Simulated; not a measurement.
Species: No. Configuration: [Rn] 5f14 7s2 (the NIST ground configuration). Method: scalar-relativistic Kohn-Sham, PBE, spin-polarised, spherical densities, point nucleus; computed with a radial shooting solver on a logarithmic mesh with Libxc functionals.

Unscreened Slater integrals over Kohn-Sham orbitals (hartree). They are taken over the spin-up orbitals.

integral,value
"F0(7s,7s)",0.24040
"F0(7s,5f)",0.30962
"G3(7s,5f)",0.013900
"F0(7s,6p)",0.30087
"G1(7s,6p)",0.029339
"F0(7s,6s)",0.30729
"G0(7s,6s)",0.0092735
"F0(5f,5f)",0.86929
"F2(5f,5f)",0.42457
"F4(5f,5f)",0.27584
"F6(5f,5f)",0.20218
"F0(5f,6p)",0.66042
"F2(5f,6p)",0.27848
"G2(5f,6p)",0.17645
"G4(5f,6p)",0.12962
"F0(5f,6s)",0.78950
"G3(5f,6s)",0.23835
"F0(6p,6p)",0.57604
"F2(6p,6p)",0.31246
"F0(6p,6s)",0.64165
"G1(6p,6s)",0.38023
"F0(6s,6s)",0.74717

The run behind this needed 0.45 s on one thread (processor not recorded).
